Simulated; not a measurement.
Reactions of `[CH3][Al]([Cl])[Br]`.

Calculated with an electronic-structure code (gas phase, PBE0-D4/def2-TZVP geometries, no zero-point term in ΔE). CCSD(T)/CBS is the MP2 limit (def2-TZVPP, def2-QZVPP) plus CCSD(T) − MP2 in def2-TZVPP, frozen cores. This one scheme is used for every species. DFT in def2-TZVPP. def2 core potentials past Kr. For Br, Ga, Mo, Sn outer-core shells are correlated without core-valence functions, which leaves a few kJ/mol of doubt a bond. Scalar relativity is left out up to krypton. One conformer a species, not always the lowest.

| reaction | PBE0-D4 (kJ/mol) | CCSD(T)/CBS(def2) (kJ/mol) |
| --- | --- | --- |
| `[CH3][Al]([Cl])[Br]` + `[F][Mo](=[S])(=[S])[Cl]` → `[Cl][Al]([Cl])[Br]` + `[CH3][Mo]([F])(=[S])=[S]` | -16 | -23 |
| `[CH3][Al]([Cl])[Br]` + `[GaH3]` → `[CH3][Al]([GaH2])[Br]` + HCl | 129 | 136 |
| `[CH3][Al]([Cl])[Br]` + `C=CCN` → `[CH3][Al]([NH2])[Br]` + `C=CCCl` | 50 | 47 |
| `[CH3][Al]([Cl])[Br]` + `[SiH3][O][Al]([Cl])[GaH2]` → `[CH3][Al]([Cl])[GaH2]` + `[SiH3][O][Al]([Cl])[Br]` | 19 | 18 |
| `[CH3][Al]([Cl])[Br]` + `C[BH][AlH2]` → `[AlH2][BH][Al]([Cl])[Br]` + `CC` | 48 | 50 |
| `[CH3][Al]([Cl])[Br]` + `BCB` → `[CH3][AlH][Br]` + `BCBCl` | 60 | 66 |
| `[CH3][Al]([Cl])[Br]` + H₂S → `[CH3][Al]([SH])[Cl]` + HBr | 44 | 48 |
| `[CH3][Al]([Cl])[Br]` + `CCC(C)CS` → `[SH][Al]([Cl])[Br]` + `CCC(C)CC` | -103 | -105 |
| `[CH3][Al]([Cl])[Br]` + `[CH3][Sn][SH]` → `[CH3][Al]([SH])[Cl]` + `[CH3][Sn][Br]` | 0 | 2 |
| `[CH3][Al]([Cl])[Br]` + `CC[O][Zn][Cl]` → `C[CH2][Al]([Cl])[Br]` + `C[O][Zn][Cl]` | 29 | 30 |

Largest T1 diagnostic: 0.025, for `[CH3][Mo]([F])(=[S])=[S]`, so its coupled-cluster energy is less sure.

Wall times of runs on species here (2 to 20 atoms): PBE0-D4/def2-TZVPP single point (30 runs), 0.2 to 8.6 s each on 2 to 4 threads, plus one NVIDIA H100 GPU for 2 of the runs; PBE0-D4/def2-TZVP vibrational analysis (28 runs), 1.5 s to 5.9 min each on 2 to 4 threads, plus one NVIDIA H100 GPU for 2 of the runs. They ran on various AMD EPYC, Arm Neoverse and Intel Xeon processors (where recorded). Some hosts and some GPUs were shared, so the times are rough. The program was a development build.
